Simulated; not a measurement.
All-electron atom: U4+ in [Xe] 4f14 5d10 5f3 6s1 6p6 (not the ground configuration). All-electron calculation, scalar-relativistic Kohn-Sham, Wu-Cohen GGA, spin-unpolarised, spherical densities, finite nucleus; Fermi nuclear charge, rms radius 5.8571 fm. Program: a radial shooting solver on a logarithmic mesh with Libxc functionals.

Radial electron density D(r) = 4 pi r^2 rho(r):

r (bohr)   D(r) (e/bohr)
0.0008689          18.29
0.001187           27.44
0.001609           39.85
0.002198           56.71
0.003002           77.47
0.004102           100.2
0.005559           120.0
0.007595           131.8
0.01038            130.5
0.01406            120.6
0.01921            118.1
0.02624            140.4
0.03557            173.3
0.04859            175.9
0.06638            147.2
0.09069            153.7
0.1229             173.3
0.1679             127.9
0.2294             109.4
0.3109             123.4
0.4247             72.93
0.5802             41.42
0.7864             33.85
1.074              17.85
1.468              9.979
2.005              4.790
2.717              1.035
3.712            0.07135
5.072           0.001220

D(r) has 4 maxima, at r = 0.00856, 0.0424, 0.118, 0.292 bohr, and minima at 0.0173, 0.0748, 0.208 bohr, inside which lie 1.84, 10.85, 30.07 electrons.

The run behind this took 0.19 s of wall time on one thread (processor not recorded).
